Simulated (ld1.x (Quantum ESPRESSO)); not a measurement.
## Am (Z = 95): one change to a TM potential, before and after

```
Element                 : americium (Am)
Generator               : ld1.x (Quantum ESPRESSO) 7.5
Type                    : norm-conserving Troullier–Martins (Kleinman–Bylander form)
Functional              : PBEsol
Relativity              : scalar-relativistic
Frozen core             : [Rn]
Valence charge          : 9
Reference configuration : 5f7 6d0 7s1.5 7p0.5
Partial waves           : 7p (bound): rc 3.55 bohr; 6d (bound, empty): rc 4.20 bohr; 5f (bound): rc 1.10 bohr; 7s (bound): rc 2.95 bohr
Local potential         : the s channel
Core correction         : Bessel-smoothed model core inside 0.55 bohr
```

Change: wave 7p (bound): rc 3.55 bohr becomes 7p (bound): rc 4.48 bohr.

Cutoffs: the cutoffs (Ry, on a coarse ladder) from which the occupation-weighted sum of valence levels, in a spherical-Bessel basis at the reference potential, stays within 10 and 1 mRy of its value at 400 Ry; they do not see the model core or the augmentation charge, which bear on the density cutoff. Errors are all-electron minus pseudo energies relative to the spin-unpolarised reference configuration.

Problem. How do hardness, ghosts and transferability respond?

Solution. The potential gets neither clearly harder nor softer (160 Ry and 200 Ry → 160 Ry and 200 Ry); of the 7 tests that both files solve, the error grows in 4 and shrinks in 0 by more than 15 % and 0.3 meV (median size 26.5 → 38.0 meV); neither file shows a bound ghost at the reference potential, the only one tested. More of the atom is replaced by a form fitted at one configuration, so other configurations suffer.

| quantity | base | changed |
| --- | --- | --- |
| cutoff, loose | 160 Ry | 160 Ry |
| cutoff, tight | 200 Ry | 200 Ry |
| bound ghosts | none | none |
| error for 5f7 6d0 7s2 7p0, meV [ΔE -1.52 eV] | -0.4 | -1.1 |
| error for 5f7 6d0 7s1 7p0, meV [ΔE 4.89 eV] | -8.0 | -7.5 |
| error for 5f7 6d0 7s0 7p0, meV [ΔE 16.69 eV] | -76 | -73 |
| error for 5f6 6d1 7s2 7p0, meV [ΔE 1.12 eV] | -611 | -602 |
| error for 5f7 6d0 7s1 7p1, meV [ΔE 1.58 eV] | -3.8 | -4.8 |
| error for 5f7 6d0 7s0 7p1, meV [ΔE 8.92 eV] | -27 | -38 |
| error for 5f7 6d0 7s0 7p2, meV [ΔE 4.89 eV] | -26 | -39 |

Base: These tests converged, but a pseudo level misses the all-electron one widely, so the file describes the atom poorly there or has found another state: 5f6 6d1 7s2 7p0: 5f by 1.5 eV (a node warning on the way). Changed file: These tests converged, but a pseudo level misses the all-electron one widely, so the file describes the atom poorly there or has found another state: 5f6 6d1 7s2 7p0: 5f by 1.5 eV (a node warning on the way).

Timing: two timed runs behind this took 2 s of wall time each, on one thread (processor not recorded).
